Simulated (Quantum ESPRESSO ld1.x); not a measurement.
One sound ld1.x (Quantum ESPRESSO 7.5) input for the caesium ion Cs+ gives E = -7780.687 hartree in 30 iterations:

```
 &input
    zed=55.0,
    iswitch=1,
    rel=1,
    dft='PW',
    config='[Xe]',
    verbosity='high',
    prefix='ld1',
    max_out_wfc=37,
    file_charge='ld1.rho',
 /
```

Changed or added lines, one case at a time, and what came of them:

- config='[Xe] 6s4': refused. The program stops in el_config with "wrong occupancy:4": an s shell holds at most 2 electrons.
- rel=2 relpert=.true.: refused. The program stops in ld1_readin with "perturbative SO-splitting for AE calculations with rel=0 only": the perturbative correction needs rel = 0.
- lsd=1 dft='PBE': silently wrong. The run ends normally, but in this build (ld1.x 7.5) Etot and Exc of a spin-polarised run lack the gradient corrections of exchange and correlation and come out near their LSDA values (nitrogen, PBE: -54.132 hartree against -54.536 from two other codes). The eigenvalues and orbitals are those of the GGA; the energies must not be used.
- atom='Cs': harmless. atom and zed name the same element, and the result equals that of the sound run.
- dft='B3LYP': silently wrong. The run ends normally but computes no exact exchange: ld1.x 7.5 accepts the name and uses a semilocal functional in its place (index line 7 12 9 7 0 0 0). The numbers are not those of the hybrid.
- relativistic=1: refused. The program stops in ld1_readin with "reading input namelist": the namelist holds a keyword that &input does not know.
- config='[Yb] 5s1': refused. The program stops in el_config with "wrong core: Yb": the cores known are He, Ne, Ar, Kr, Xe, Hg and Rn.
